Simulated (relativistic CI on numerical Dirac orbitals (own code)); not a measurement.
# Inner-shell lines of As XXVIII

Computed by Dirac-Coulomb-Breit CI, KLI orbitals optimised for each configuration, a model potential for QED, unscaled Slater integrals (own radial code, finite nucleus).

CI space: 1s2 2s2 2p2, 1s 2s2 2p3, 1s 2s2 2p2 3p, 1s 2s 2p3 3p, 1s2 2s 2p3, 1s 2s 2p4. Levels of other configurations are missing.

The table holds the strongest lines. The upper levels have an inner-shell vacancy. Auger decay, open to those above the ionisation limit, is not computed, and radiative decays to configurations outside the model are missing too. Absolute energies can be off by a few tenths of a per cent, so close lines can change order. LS names give the leading component, which can be well under half, for lower levels too. Brackets number the levels in order of energy.

```csv
λ (Å),Upper,Lower,A (s⁻¹),gA (s⁻¹)
1.15764,1s 2s 2p4 3D_3 [32],1s2 2s 2p3 3P°_2 [12],2.95e+14,2.07e+15
1.15654,1s 2s 2p4 3P_2 [29],1s2 2s 2p3 3D°_3 [9],6.26e+14,3.13e+15
1.15653,1s 2s 2p4 5P_3 [24],1s2 2s 2p3 5S°_2 [6],5.51e+14,3.86e+15
1.15527,1s 2s 2p4 3P_2 [29],1s2 2s 2p3 3D°_2 [8],1.01e+15,5.05e+15
1.15521,1s 2s2 2p3 3D°_2 [18],1s2 2s2 2p2 3P_1 [2],4.60e+14,2.30e+15
1.15514,1s 2s2 2p3 3D°_3 [19],1s2 2s2 2p2 3P_2 [3],3.43e+14,2.40e+15
1.15444,1s 2s 2p4 3D_3 [32],1s2 2s 2p3 3D°_3 [9],7.81e+14,5.46e+15
1.15443,1s 2s 2p4 3D_1 [30],1s2 2s 2p3 3D°_1 [7],1.46e+15,4.39e+15
1.15422,1s 2s 2p4 3P_1 [36],1s2 2s 2p3 3P°_2 [12],1.00e+15,3.00e+15
1.15402,1s 2s 2p4 5P_2 [27],1s2 2s 2p3 5S°_2 [6],6.77e+14,3.39e+15
1.15391,1s 2s 2p4 3P_1 [39],1s2 2s 2p3 3S°_1 [13],6.88e+14,2.06e+15
1.15358,1s 2s2 2p3 3D°_1 [17],1s2 2s2 2p2 3P_0 [1],8.34e+14,2.50e+15
1.15331,1s 2s2 2p3 3P°_2 [25],1s2 2s2 2p2 1D_2 [4],9.51e+14,4.76e+15
1.15316,1s 2s2 2p3 3S°_1 [20],1s2 2s2 2p2 3P_1 [2],1.17e+15,3.50e+15
1.15296,1s 2s2 2p3 1D°_2 [21],1s2 2s2 2p2 3P_2 [3],1.09e+15,5.43e+15
1.1528,1s 2s 2p4 1P_1 [40],1s2 2s 2p3 1D°_2 [14],1.13e+15,3.40e+15
1.15239,1s 2s 2p4 3P_1 [34],1s2 2s 2p3 3D°_2 [8],7.79e+14,2.34e+15
1.15227,1s 2s2 2p3 3P°_1 [23],1s2 2s2 2p2 3P_2 [3],7.23e+14,2.17e+15
1.15163,1s 2s 2p4 3P_2 [35],1s2 2s 2p3 3D°_3 [9],5.32e+14,2.66e+15
1.15159,1s 2s2 2p3 1P°_1 [26],1s2 2s2 2p2 1D_2 [4],1.12e+15,3.37e+15
```

Timing: the calculation behind this took 0.38 s of wall time on one thread (processor not recorded).
